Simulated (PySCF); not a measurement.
Compound: C10H9F.
Numbering: `[F:1][C:2]1=[CH:3][c:4]2[cH:5][cH:6][cH:7][cH:8][c:9]2[CH2:10][CH2:11]1` (hydrogens: H12 on C3; H13 on C5; H14 on C6; H15 on C7; H16 on C8; H17, H18 on C10; H19, H20 on C11)

The same species was optimised twice, with GFN2-xTB and with PBE0-D3(BJ)/def2-SVP (PySCF), and the same property calculations (PySCF, gas phase) were run on both structures.

```csv
coordinate,GFN2-xTB,PBE0-D3(BJ)/def2-SVP,change
F1–C2 (Å),1.353,1.333,-0.020
C4–C9 (Å),1.401,1.412,+0.011
C2=C3 (Å),1.329,1.339,+0.010
C5–C6 (Å),1.383,1.393,+0.010
C7–C8 (Å),1.387,1.396,+0.009
C4–C5 (Å),1.391,1.400,+0.009
C6–C7 (Å),1.384,1.393,+0.009
C8–C9 (Å),1.384,1.392,+0.008
C3–C4 (Å),1.454,1.462,+0.008
C2–C11 (Å),1.494,1.491,-0.003
C10–C11 (Å),1.528,1.525,-0.003
C9–C10 (Å),1.505,1.507,+0.002
C9–C10–C11 (°),111.7,112.9,+1.2
C2–C11–C10 (°),109.3,110.2,+0.9
C4–C9–C10 (°),118.9,118.3,-0.6
C8–C9–C10 (°),121.7,122.2,+0.5
C2–C3–C4 (°),119.5,120.0,+0.5
C3–C2–C11 (°),123.7,123.3,-0.4
C3–C4–C5 (°),121.2,121.5,+0.3
C5–C4–C9 (°),119.6,119.2,-0.4
```

Rotational constants: A = 2662, B = 796.9, C = 625.5 MHz (GFN2-xTB) against A = 2649, B = 788.1, C = 618.8 MHz (PBE0-D3(BJ)/def2-SVP). Point groups within 0.08 Å: C1 and C1.

On the GFN2-xTB structure: HOMO (eV) -6.28 [PBE0/pcSseg-1]; LUMO (eV) -0.83 [PBE0/pcSseg-1]; dipole (D) 1.43 [PBE0/pcSseg-1]; GIAO shielding of F1 (ppm) 266.9 [PBE0/pcSseg-1]; GIAO shielding of C2 (ppm) 11.6 [PBE0/pcSseg-1]; GIAO shielding of C3 (ppm) 74.6 [PBE0/pcSseg-1]; GIAO shielding of C4 (ppm) 48.5 [PBE0/pcSseg-1]; GIAO shielding of C5 (ppm) 55.4 [PBE0/pcSseg-1]; GIAO shielding of C6 (ppm) 54.2 [PBE0/pcSseg-1]; GIAO shielding of C7 (ppm) 55.1 [PBE0/pcSseg-1]; GIAO shielding of C8 (ppm) 54.0 [PBE0/pcSseg-1].

Task: What do these properties become on the PBE0-D3(BJ)/def2-SVP structure?

Result: 
| property | level | on GFN2-xTB | on PBE0-D3(BJ)/def2-SVP | change |
| --- | --- | --- | --- | --- |
| HOMO (eV) | PBE0/pcSseg-1 | -6.28 | -6.23 | +0.05 |
| LUMO (eV) | PBE0/pcSseg-1 | -0.83 | -0.87 | -0.04 |
| dipole (D) | PBE0/pcSseg-1 | 1.43 | 1.30 | -0.13 |
| energy, GFN2-xTB geometry as zero (kcal/mol) | PBE0/pcSseg-1 | 0.0 | -0.3 | -0.3 |
| GIAO shielding of F1 (ppm) | PBE0/pcSseg-1 | 266.9 | 270.0 | +3.1 |
| GIAO shielding of C2 (ppm) | PBE0/pcSseg-1 | 11.6 | 11.8 | +0.2 |
| GIAO shielding of C3 (ppm) | PBE0/pcSseg-1 | 74.6 | 73.1 | -1.5 |
| GIAO shielding of C4 (ppm) | PBE0/pcSseg-1 | 48.5 | 45.9 | -2.6 |
| GIAO shielding of C5 (ppm) | PBE0/pcSseg-1 | 55.4 | 53.3 | -2.1 |
| GIAO shielding of C6 (ppm) | PBE0/pcSseg-1 | 54.2 | 51.8 | -2.4 |
| GIAO shielding of C7 (ppm) | PBE0/pcSseg-1 | 55.1 | 52.9 | -2.2 |
| GIAO shielding of C8 (ppm) | PBE0/pcSseg-1 | 54.0 | 52.1 | -1.9 |

The heavy atoms differ by 0.022 Å rms after alignment. Among bonds between heavy atoms F1–C2 changes most (-0.020 Å). Changes are differences of the printed values. Neither structure is proved a minimum here.

Wall-clock times with 20 atoms in the input: PBE0/pcSseg-1 NMR shielding (2 runs), 27 to 58 s each on 1 to 2 threads; PBE0-D3(BJ)/def2-SVP geometry optimisation, 79 s on 2 threads. They ran on Intel Xeon Platinum 8488C (where recorded). The times give a sense of scale, and aren't a controlled comparison. Some hosts were shared with other jobs.
